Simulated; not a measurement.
Problem. These are the eigenvalues of the occupied orbitals of an atom or ion with whole-number occupations (eV). Method: non-relativistic Kohn-Sham, exchange-only B88, spin-polarised, spherical densities, point nucleus; computed with a radial shooting solver on a logarithmic mesh with Libxc functionals.

| orbital | eigenvalue |
|---|---|
| 1s | -96002.67 |
| 2s | -16594.84 |
| 2p | -16043.29 |
| 3s | -4171.714 |
| 3p | -3903.374 |
| 3d | -3401.921 |
| 4s | -1061.492 |
| 4p | -938.8606 |
| 4d | -710.5900 |
| 4f | -395.6116 |
| 5s | -256.8931 |
| 5p | -210.3856 |
| 5d | -129.7378 |
| 6s | -66.3945 |
| 6p | -52.6856 |

Which element is it, and in what charge state? The configuration may be excited. Open shells, if any, are filled with parallel spins first.

Solution. Z = 90, thorium, charge +4: Th4+ in [Rn]. The list shows which subshells hold electrons but not how many an open one holds; the 1s level, -3528 hartree, gives Z - s = 84.0 by -(Z - s)^2/2, which with screening narrows Z to a few neighbours, and the depths of the outer levels then fix element, charge and occupations together.

The run behind this took 0.62 s (wall time) on one thread (processor not recorded).
